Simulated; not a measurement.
A set of 12 reactions (substitution), with CCSD(T)/CBS values in kJ/mol:

```tsv
reaction	ΔE
`C=CCC` + `CBO` → `CBOCC` + `C=C`	48.1
`C#C/C=C/C` + H–F → `C#C/C=C/F` + CH₄	47.3
`CCCC(C)O` + CH₃OH → `CCCOC` + `CCO`	43.0
`C=C(O)[Se][GaH2]` + H₂S → `C=C(O)S` + `[GaH2][SeH]`	0.7
`N[CH2][GeH2][OH]` + `[NH2][AlH2]` → `NC[NH][AlH2]` + `[OH][GeH3]`	44.2
`C[Se][SiH2]O` + `[CH3][GaH][NH2]` → `C[NH][GaH][CH3]` + `O[SiH2][SeH]`	31.8
`CC(N)[SiH2]N` + `[NH2][GaH][CH2]F` → `C[NH][GaH][CH2]F` + `NC[SiH2]N`	43.6
`OCBBr` + `[NH2][AlH2]` → `OC[NH][AlH2]` + `BBr`	53.0
`C=CCC` + `CCS` → `C=CCSCC` + CH₄	-13.0
`CCCCCCCO` + `BCO` → `BCOCO` + `CCCCCC`	2.4
`C[O][Ga]([Cl])[Cl]` + `NBF` → `CNBF` + `[OH][Ga]([Cl])[Cl]`	-25.7
`CCCCCCCO` + `BO` → `BOCCO` + `CCCCC`	42.0
```

Calculated with an electronic-structure code (gas phase, PBE0-D4/def2-TZVP geometries, no zero-point term in ΔE). CCSD(T)/CBS adds triple-zeta CCSD(T) − MP2 to the extrapolated MP2 energy (def2 sets, frozen cores). This one scheme is used for every species. Double bonds are as drawn, so ΔE can hold a change between cis and trans. DFT in def2-TZVPP. B3LYP here is the variant with VWN-RPA as its local correlation; programs differ in this. For Br, Ga, Ge, Se outer-core shells are correlated without core-valence functions, which leaves a few kJ/mol of doubt a bond. Scalar relativity is left out up to krypton. Each species was taken in one conformer, which may not be the lowest. Close contacts that the SMILES don't draw, and that count in the energies: Ga···O 2.18 Å in `C=C(O)[Se][GaH2]`; O···B 1.68 Å in `BCO`.

(1) Give the mean, mean absolute and largest difference (level minus CCSD(T)/CBS, kJ/mol) for: PBE0-D4, B3LYP-D4, B2PLYP, PBE0, B3LYP, HF/def2-TZVPP, MP2/def2-TZVPP, CCSD/def2-TZVPP, CCSD(T)/def2-TZVPP, HF/def2-QZVPP, MP2/def2-QZVPP, SCS-MP2/def2-QZVPP, HF/CBS(def2), CCSD/CBS(def2). (Best estimate.)

The largest T1 diagnostic in the set is 0.014, for `BO` (customary mark 0.02).

CCSD(T)/CBS is a level of theory with its own doubt, and the functionals carry their triple-zeta basis error, so these figures describe this set and don't rank the functionals.

Results:

(1) The program gave:
```tsv
level	mean	mean absolute	largest
PBE0-D4	-3.3	4.1	-10.7
B3LYP-D4	-6.7	7.5	-17.3
B2PLYP	-5.1	6.0	-14.0
PBE0	-4.4	6.0	-13.7
B3LYP	-8.6	10.4	-22.8
HF/def2-TZVPP	-10.4	14.4	-37.5
MP2/def2-TZVPP	2.3	3.5	8.9
CCSD/def2-TZVPP	-1.9	3.7	7.2
CCSD(T)/def2-TZVPP	-1.4	2.8	-5.1
HF/def2-QZVPP	-10.5	14.6	-37.7
MP2/def2-QZVPP	3.0	4.2	7.1
SCS-MP2/def2-QZVPP	-0.4	1.5	-4.4
HF/CBS(def2)	-10.5	14.6	-37.7
CCSD/CBS(def2)	-0.5	1.3	-4.6
```

Wall-clock times of runs on species here (2 to 24 atoms): PBE0-D4/def2-TZVPP single point (44 runs), 0.15 to 9 s each on 2 to 4 threads, plus one NVIDIA H100 GPU for 5 of the runs; MP2/def2-QZVPP single point (33 runs), 4.8 to 46 s each on 2 to 4 threads, plus one NVIDIA H100 GPU for 6 of the runs; CCSD(T)/def2-QZVPP single point (11 runs), 0.75 s to 2.8 min each on 2 to 4 threads, plus one NVIDIA H100 GPU for 2 of the runs; PBE0-D4/def2-TZVP vibrational analysis (33 runs), 1.2 s to 5.5 min each on 2 to 4 threads, plus one NVIDIA H100 GPU for one of the runs. They ran on various AMD EPYC, Arm Neoverse and Intel Xeon processors (where recorded). Some hosts and some GPUs were shared, so the times are rough. The program was a development build.
